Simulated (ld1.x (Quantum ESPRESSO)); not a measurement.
## Plane-wave convergence, PAW potential for Pd

| Property | Result |
| --- | --- |
| Element | Pd (Z = 46) |
| Generator | ld1.x (Quantum ESPRESSO) 7.5 |
| Type | PAW |
| Functional | LDA (PZ) |
| Relativity | scalar-relativistic |
| Frozen core | [Ar] 3d10 4s2 |
| Valence charge | 16 |
| Reference configuration | 4p6 4d10 5s0 5p0 |
| Partial waves | 5s (bound, empty): rcut 2.10, rcutus 2.65 bohr; 5s channel at 0.65 Ry: rcut 2.10, rcutus 2.65 bohr; 4p (bound): rcut 1.40, rcutus 1.80 bohr; 5p (bound, empty): rcut 1.40, rcutus 1.80 bohr; 4d (bound): rcut 1.60, rcutus 2.00 bohr; 4d channel at 2.8 Ry: rcut 1.60, rcutus 2.00 bohr |
| Local potential | all-electron potential smoothed inside 2.35 bohr (lloc = -2) |
| Core correction | Bessel-smoothed model core inside 1.40 bohr |
| Augmentation charge | PSQ, inside the norm-conserving radii |

The pseudo-atom Hamiltonian at the reference potential is diagonalised in spherical Bessel functions j_l(qr) that vanish at 20 bohr, with q² up to the cutoff. All-electron valence levels (Ry): 5s -0.2660, 4p -3.7751, 5p -0.0264, 4d -0.3169.

Problem. How do the lowest levels (Ry) of each channel move with the cutoff, and are there ghosts?

Solution.

```
cutoff (Ry)     s #1    s #2     p #1     p #2    p #3     d #1    d #2    f #1    f #2  Σ f·Δε (mRy)
          8  -0.2659  0.0234  -3.3279  -0.0002  0.0788  -0.0597  0.0733  0.1152  0.2477        5255.9
         10  -0.2660  0.0234  -3.5351  -0.0036  0.0763  -0.1625  0.0716  0.1152  0.2477        2984.7
         15  -0.2660  0.0234  -3.7365  -0.0086  0.0731  -0.2765  0.0708  0.1152  0.2477         636.0
         18  -0.2660  0.0234  -3.7590  -0.0100  0.0723  -0.3054  0.0706  0.1152  0.2477         211.6
         25  -0.2660  0.0234  -3.7740  -0.0150  0.0696  -0.3156  0.0706  0.1152  0.2477          20.1
         30  -0.2660  0.0234  -3.7744  -0.0202  0.0672  -0.3165  0.0705  0.1152  0.2477           8.6
         35  -0.2660  0.0234  -3.7746  -0.0245  0.0653  -0.3166  0.0705  0.1152  0.2477           6.8
         45  -0.2660  0.0234  -3.7751  -0.0258  0.0648  -0.3169  0.0705  0.1152  0.2477           1.2
         50  -0.2660  0.0234  -3.7751  -0.0258  0.0648  -0.3169  0.0705  0.1152  0.2477           1.0
         60  -0.2660  0.0234  -3.7751  -0.0260  0.0647  -0.3169  0.0705  0.1152  0.2477           0.7
         70  -0.2660  0.0234  -3.7751  -0.0260  0.0647  -0.3169  0.0705  0.1152  0.2477           0.3
        400  -0.2660  0.0234  -3.7752  -0.0260  0.0647  -0.3169  0.0705  0.1152  0.2477           0.0
```

Result: no extra level below or beside the all-electron valence levels (s, p, d, f tested); 10 mRy is reached at 30 Ry and 1 mRy at 55 Ry.

Test run stopped at test 5 of 9 (negative rho), 3 before it not solved.

Time and hardware: the calculation behind this took 1.6 s on one thread (processor not recorded).
